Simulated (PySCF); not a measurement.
H$_{4}$Al$_{2}$Cl$_{4}$N$_{2}$, singlet, at a GFN2-xTB geometry (such geometries of metal compounds can be far from the true shape). Base run: DF-R2SCAN/3-21G in PySCF.

Input for PySCF:
```python
from pyscf import gto, scf, dft

mol = gto.Mole()
mol.atom = '''
    Al    1.403608   -0.050997   -0.003511
    Al   -1.403457    0.051113    0.020575
    N     0.050925    1.390021    0.042111
    H     0.067377    2.029498   -0.751440
    H     0.079508    1.979804    0.872981
    Cl    2.369817   -0.073365    1.780200
    Cl    2.225934   -0.094072   -1.856412
    N    -0.050006   -1.389312    0.061930
    H    -0.080389   -2.039535   -0.722424
    H    -0.063846   -1.967721    0.901130
    Cl   -2.338028    0.097887    1.820595
    Cl   -2.258372    0.069049   -1.817935
'''
mol.basis = '3-21g'
mol.charge = 0
mol.spin = 0
mol.verbose = 4
mol.build()

mf = dft.RKS(mol)
mf.xc = 'r2scan'
mf = mf.density_fit(auxbasis='def2-universal-jkfit')
mf.kernel()
```

The base run was repeated with changes; each row names its change, and settings that it needs were set with it.

| change | ΔE vs base (µEh) | SCF cycles | outcome |
|---|---|---|---|
| base | 0.0 | 8 | converged |
| level_shift = 0.3 (with mf.max_cycle = 100) | 0.0 | 12 | converged |
| diis_space = 20 | 0.0 | 8 | converged |
| diis_space = 4 | 0.0 | 9 | converged |
| init_guess = huckel | 0.0 | 10 | converged |
| solver = newton | 0.0 | - | converged |
| diis = off; damp = 0.3 (with mf.diis_start_cycle = 200; with mf.max_cycle = 150) | 0.0 | 63 | converged |
| DIIS = EDIIS | - | 50 | not converged |
| init_guess = vsap | 0.0 | 12 | converged |
| DIIS = ADIIS | 0.0 | 12 | converged |
| init_guess = mod_huckel | 0.0 | 10 | converged |
| conv_tol = 1e-11 | 0.0 | 10 | converged |
| level_shift = 0.1 (with mf.max_cycle = 100) | 0.0 | 9 | converged |
